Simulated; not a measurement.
Nudged elastic band run: ClFH7NSn

The input (input.yaml):

```yaml
crystal:
  periodic: [false, false, false]
  atoms:
    - { symbol: Sn, position_ang: [-0.688608, 0.913003, -1.608977] }
    - { symbol: Cl, position_ang: [0.880627, -0.92632, -1.383206] }
    - { symbol: H, position_ang: [-0.681781, 0.746215, -3.349154] }
    - { symbol: H, position_ang: [0.004384, 2.446182, -1.285543] }
    - { symbol: H, position_ang: [-2.273155, 0.481242, -1.115243] }
    - { symbol: H, position_ang: [-0.002952, 0.116162, 1.262923] }
    - { symbol: F, position_ang: [-0.484449, 0.934327, 0.726447] }
    - { symbol: H, position_ang: [0.954458, -1.288069, 0.714811] }
    - { symbol: "N", position_ang: [0.670114, -0.962827, 1.670631] }
    - { symbol: H, position_ang: [0.111158, -1.69167, 2.134971] }
    - { symbol: H, position_ang: [1.510203, -0.768245, 2.232339] }
basis:
  gaussian: { orbitals: def2-SVP }
hamiltonian:
  xc: lda
neb:
  order_check: false
  images: 7
  f_tol: 0.05
  max_iterations: 60
  spring: 0.1
  final_atoms:
    - { symbol: Sn, position_ang: [-0.7613184, 1.01708244, -1.46256712] }
    - { symbol: Cl, position_ang: [1.4365026, -0.43456899, -1.12409717] }
    - { symbol: H, position_ang: [-1.08409205, -0.10991277, -2.72096286] }
    - { symbol: H, position_ang: [0.34262496, 2.30989786, -1.72320556] }
    - { symbol: H, position_ang: [-2.29776577, 1.78398505, -1.13691548] }
    - { symbol: H, position_ang: [-0.18013411, -0.38401501, 1.23609836] }
    - { symbol: F, position_ang: [-1.00318003, 0.36940894, 0.49750224] }
    - { symbol: H, position_ang: [1.23399722, -0.9750439, 0.64256106] }
    - { symbol: "N", position_ang: [0.68461371, -1.0160398, 1.59418782] }
    - { symbol: H, position_ang: [0.41248922, -1.97885456, 1.83612165] }
    - { symbol: H, position_ang: [1.21626164, -0.58193925, 2.36127605] }
  initial_path:
    images:
      - { positions_ang: [[-0.688608, 0.913003, -1.608977], [0.880627, -0.92632, -1.383206], [-0.681781, 0.746215, -3.349154], [0.004384, 2.446182, -1.285543], [-2.273155, 0.481242, -1.115243], [-0.002952, 0.116162, 1.262923], [-0.484449, 0.934327, 0.726447], [0.954458, -1.288069, 0.714811], [0.670114, -0.962827, 1.670631], [0.111158, -1.69167, 2.134971], [1.510203, -0.768245, 2.232339]] }
      - { positions_ang: [[-0.70901843, 0.9365791, -1.61069652], [0.90096987, -0.99163408, -1.35999862], [-0.66297209, 0.74000813, -3.3470713], [0.01981465, 2.44253675, -1.27038886], [-2.29561689, 0.51931246, -1.12828175], [-0.01927704, 0.10841678, 1.2863985], [-0.53094961, 0.92617252, 0.72233875], [0.9580587, -1.27621876, 0.65218182], [0.67768015, -0.95713492, 1.68616166], [0.14010121, -1.69728201, 2.1431538], [1.52120849, -0.75075596, 2.22620151]] }
      - { positions_ang: [[-0.72942887, 0.9601552, -1.61241603], [0.92131275, -1.05694816, -1.33679124], [-0.64416318, 0.73380127, -3.3449886], [0.0352453, 2.4388915, -1.25523473], [-2.31807878, 0.55738291, -1.14132049], [-0.03560208, 0.10067156, 1.309874], [-0.57745022, 0.91801803, 0.7182305], [0.96165939, -1.26436852, 0.58955264], [0.68524629, -0.95144285, 1.70169232], [0.16904442, -1.70289402, 2.15133661], [1.53221397, -0.73326692, 2.22006402]] }
      - { positions_ang: [[-0.7498393, 0.9837313, -1.61413555], [0.94165562, -1.12226224, -1.31358385], [-0.62535427, 0.7275944, -3.3429059], [0.05067595, 2.43524625, -1.24008059], [-2.34054067, 0.59545337, -1.15435924], [-0.05192711, 0.09292634, 1.3333495], [-0.62395083, 0.90986355, 0.71412226], [0.96526009, -1.25251829, 0.52692347], [0.69281244, -0.94575077, 1.71722298], [0.19798763, -1.70850603, 2.15951941], [1.54321946, -0.71577788, 2.21392653]] }
      - { positions_ang: [[-0.77024973, 1.0073074, -1.61585507], [0.9619985, -1.18757632, -1.29037647], [-0.60654537, 0.72138753, -3.3408232], [0.0661066, 2.431601, -1.22492646], [-2.36300256, 0.63352382, -1.16739799], [-0.06825215, 0.08518112, 1.356825], [-0.67045144, 0.90170906, 0.71001401], [0.96886078, -1.24066805, 0.46429429], [0.70037858, -0.94005869, 1.73275364], [0.22693085, -1.71411803, 2.16770222], [1.55422495, -0.69828884, 2.20778904]] }
      - { positions_ang: [[-0.7680169, 1.00975116, -1.57753308], [1.08062452, -0.99932449, -1.24880665], [-0.72593204, 0.51356246, -3.18585812], [0.13523619, 2.40117522, -1.34949623], [-2.34669337, 0.92113913, -1.15977736], [-0.09622264, -0.03211791, 1.32664334], [-0.75363359, 0.76863403, 0.65688607], [1.03514489, -1.17426201, 0.50886098], [0.69643736, -0.95905397, 1.69811218], [0.27332044, -1.78030217, 2.08480708], [1.46973412, -0.66920144, 2.24616079]] }
      - { positions_ang: [[-0.76578407, 1.01219492, -1.53921109], [1.19925055, -0.81107266, -1.20723682], [-0.84531871, 0.30573738, -3.03089303], [0.20436578, 2.37074943, -1.47406601], [-2.33038417, 1.20875443, -1.15215673], [-0.12419313, -0.14941695, 1.29646168], [-0.83681573, 0.635559, 0.60375812], [1.101429, -1.10785597, 0.55342767], [0.69249614, -0.97804925, 1.66347073], [0.31971003, -1.8464863, 2.00191194], [1.38524329, -0.64011405, 2.28453254]] }
      - { positions_ang: [[-0.76355123, 1.01463868, -1.5008891], [1.31787658, -0.62282082, -1.16566699], [-0.96470538, 0.09791231, -2.87592795], [0.27349537, 2.34032365, -1.59863579], [-2.31407497, 1.49636974, -1.14453611], [-0.15216362, -0.26671598, 1.26628002], [-0.91999788, 0.50248397, 0.55063018], [1.16771311, -1.04144994, 0.59799437], [0.68855493, -0.99704453, 1.62882927], [0.36609963, -1.91267043, 1.91901679], [1.30075247, -0.61102665, 2.32290429]] }
      - { positions_ang: [[-0.7613184, 1.01708244, -1.46256712], [1.4365026, -0.43456899, -1.12409717], [-1.08409205, -0.10991277, -2.72096286], [0.34262496, 2.30989786, -1.72320556], [-2.29776577, 1.78398505, -1.13691548], [-0.18013411, -0.38401501, 1.23609836], [-1.00318003, 0.36940894, 0.49750224], [1.23399722, -0.9750439, 0.64256106], [0.68461371, -1.0160398, 1.59418782], [0.41248922, -1.97885456, 1.83612165], [1.21626164, -0.58193925, 2.36127605]] }
```

Run as:

```bash
$ dft run input.yaml --threads 2 --pin off --max-ram 3072MiB --backend cpu --events-out ev --progress --plain --runs-dir out
```

Output, in part (warnings, iteration lines, the closing report on the highest movable image, with atoms numbered from 0):

```
NEB end point (image 0): max|allowed force component| = 1.996e-2 eV/Å (the criterion of neb.relax_end_points is 1.000e-2)
NEB end point (image 8): max|allowed force component| = 8.684e-3 eV/Å (the criterion of neb.relax_end_points is 1.000e-2)
NEB iter   1: max|band force component| = 4.249e0 eV/Å  barrier→ = 1.0534 eV  barrier← = 0.9002 eV  Δτ_max = 0.2000 Å  (248 SCF iters)
NEB iter   2: max|band force component| = 2.412e0 eV/Å  barrier→ = 0.2942 eV  barrier← = 0.1409 eV  Δτ_max = 0.2000 Å  (212 SCF iters)
NEB iter   3: max|band force component| = 8.337e-1 eV/Å  barrier→ = 0.1811 eV  barrier← = 0.0279 eV  Δτ_max = 0.1950 Å  (200 SCF iters)
NEB iter   4: max|band force component| = 1.086e0 eV/Å  barrier→ = 0.1626 eV  barrier← = 0.0094 eV  Δτ_max = 0.0973 Å  (201 SCF iters)
NEB iter   5: max|band force component| = 2.662e-1 eV/Å  barrier→ = 0.1606 eV  barrier← = 0.0073 eV  CI = image 7  Δτ_max = 0.0769 Å  (201 SCF iters)
NEB iter   6: max|band force component| = 2.294e-1 eV/Å  barrier→ = 0.1595 eV  barrier← = 0.0063 eV  CI = image 7  Δτ_max = 0.0500 Å  (203 SCF iters)
NEB iter   7: max|band force component| = 1.291e-1 eV/Å  barrier→ = 0.1593 eV  barrier← = 0.0061 eV  CI = image 7  Δτ_max = 0.0464 Å  (209 SCF iters)
NEB iter   8: max|band force component| = 9.171e-2 eV/Å  barrier→ = 0.1587 eV  barrier← = 0.0055 eV  CI = image 7  Δτ_max = 0.0952 Å  (208 SCF iters)
NEB iter   9: max|band force component| = 9.155e-2 eV/Å  barrier→ = 0.1582 eV  barrier← = 0.0050 eV  CI = image 7  Δτ_max = 0.0480 Å  (206 SCF iters)
NEB iter  10: max|band force component| = 1.279e-1 eV/Å  barrier→ = 0.1580 eV  barrier← = 0.0048 eV  CI = image 7  Δτ_max = 0.0240 Å  (203 SCF iters)
NEB iter  11: max|band force component| = 6.073e-2 eV/Å  barrier→ = 0.1576 eV  barrier← = 0.0043 eV  CI = image 7  Δτ_max = 0.0421 Å  (207 SCF iters)
NEB iter  12: max|band force component| = 5.167e-2 eV/Å  barrier→ = 0.1574 eV  barrier← = 0.0042 eV  CI = image 7  Δτ_max = 0.0468 Å  (210 SCF iters)
NEB iter  13: max|band force component| = 4.552e-2 eV/Å  barrier→ = 0.1572 eV  barrier← = 0.0040 eV  CI = image 7  Δτ_max = 0.0000 Å  (401 SCF iters)
Total energy: -22587.71375458 eV, -830.0831699785 hartree
Atom 0 at    -0.749554     0.988734    -1.479403 Å, force    -0.000758    -0.000715     0.010489 eV/Å
Atom 1 at     1.227326    -0.690980    -1.224004 Å, force     0.004011    -0.005608     0.001521 eV/Å
Atom 2 at    -0.971281     0.130315    -2.962023 Å, force     0.001032    -0.001287     0.000944 eV/Å
Atom 3 at     0.353782     2.306924    -1.480333 Å, force     0.000072     0.000144     0.000965 eV/Å
Atom 4 at    -2.336235     1.630583    -1.142086 Å, force    -0.000181    -0.000337     0.001579 eV/Å
Atom 5 at    -0.175486    -0.344158     1.224285 Å, force     0.011729    -0.015273     0.023578 eV/Å
Atom 6 at    -1.010285     0.329613     0.505342 Å, force    -0.012523     0.013948    -0.021709 eV/Å
Atom 7 at     1.209630    -1.035662     0.655650 Å, force     0.005678    -0.002877    -0.010262 eV/Å
Atom 8 at     0.714614    -0.962493     1.619629 Å, force    -0.010422     0.012544    -0.007119 eV/Å
Atom 9 at     0.445576    -1.890767     1.973650 Å, force     0.001291    -0.001037    -0.000942 eV/Å
Atom 10 at     1.291913    -0.462108     2.309293 Å, force     0.000074     0.000499     0.000955 eV/Å
Dipole moment:     0.254520    -0.351544     1.054492 e Å
```

The run converged. The top lies less than 8 meV above the higher end, about what the thresholds resolve: that end is a shoulder or a very shallow well. Another band between the same ends (7 images) ends at a top of the same energy, where a vibrational analysis finds 1 clearly imaginary mode.

Final band:

```json
{"image": "0", "path coordinate (Å)": "0.00", "energy (kJ/mol)": "0.0"}
{"image": "1", "path coordinate (Å)": "0.36", "energy (kJ/mol)": "0.0"}
{"image": "2", "path coordinate (Å)": "0.72", "energy (kJ/mol)": "0.8"}
{"image": "3", "path coordinate (Å)": "1.06", "energy (kJ/mol)": "4.2"}
{"image": "4", "path coordinate (Å)": "1.39", "energy (kJ/mol)": "8.9"}
{"image": "5", "path coordinate (Å)": "1.71", "energy (kJ/mol)": "12.8"}
{"image": "6", "path coordinate (Å)": "2.03", "energy (kJ/mol)": "14.8"}
{"image": "7", "path coordinate (Å)": "2.35", "energy (kJ/mol)": "15.2"}
{"image": "8", "path coordinate (Å)": "2.98", "energy (kJ/mol)": "14.8"}
```

Run time: 2.1 min on 2 threads of Arm Neoverse V1, on a shared host, peak memory 0.15 GiB.
